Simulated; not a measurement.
`CC([SiH3])BF` + CH₃OH → `COBF` + `CC[SiH3]` at 600 K and 1 bar (ligand exchange at a B–C bond).

Isolated molecules relaxed with PBE0-D4/def2-TZVP; ΔE leaves out vibrations. CCSD(T)/CBS is the MP2 limit (def2-TZVPP, def2-QZVPP) plus CCSD(T) − MP2 in def2-TZVPP, frozen cores. This one scheme is used for every species. One conformer a species, not always the lowest.

| species | CCSD(T)/CBS energy (Eh) | H − E (kJ/mol) | S (J/(mol·K)) |
| --- | --- | --- | --- |
| `CC([SiH3])BF` | -494.64125 | 320.1 | 460.4 |
| CH₃OH | -115.61712 | 163.6 | 277.3 |
| `COBF` | -240.31409 | 196.0 | 352.1 |
| `CC[SiH3]` | -369.99568 | 287.7 | 377.1 |

H − E and S are ideal-gas, rigid-rotor, harmonic terms from PBE0-D4/def2-TZVP, for one conformer and one mirror image of each species. 1 Eh = 2625.50 kJ/mol, R = 8.31446 J/(mol·K).

Problem. By hand: ΔE, ΔH, ΔS and ΔG.

Solution. ΔE = (-240.31409) + (-369.99568) − (-494.64125) − (-115.61712) = -0.05140 Eh = -135.0 kJ/mol. Δ(H − E) = 196.0 + 287.7 − 320.1 − 163.6 = 0.0, so ΔH = -135.0 kJ/mol. ΔS = 352.1 + 377.1 − 460.4 − 277.3 = -8.5 J/(mol·K). ΔG = -135.0 − 600 × (-8.5)/1000 = -129.9 kJ/mol.

Problem. By hand: the equilibrium constant, and the temperature at which ΔG would vanish if ΔH and ΔS stayed fixed.

Solution. log₁₀ K = −ΔG/(RT ln 10) = 11.3. ΔG = 0 at ΔH/ΔS = 15882 K, far beyond where these terms or the molecules hold.

The number of gas molecules stays the same, so ΔS is small and ΔH decides. A doubt of 5 kJ/mol in ΔE shifts log₁₀ K by 0.4 here. Other conformers and mirror images would add mixing entropy, several J/(mol·K) or more a flexible species. These are equilibria of isolated gas molecules and say nothing of rates. Largest T1 diagnostic: 0.013 (customary marks: 0.02 for closed shells, 0.045 for open ones).

Wall times of runs on species here (6 to 13 atoms): PBE0-D4/def2-TZVPP single point (4 runs), 1.2 to 3.2 s each; MP2/def2-QZVPP single point (3 runs), 22 to 27 s each; CCSD(T)/def2-TZVPP single point (4 runs), 6.5 to 86 s each; PBE0-D4/def2-TZVP vibrational analysis (4 runs), 29 s to 2.5 min each. They ran on 2 to 4 threads of Intel Xeon 6975P-C (where recorded). Some hosts were shared with other jobs. The program was a development build.
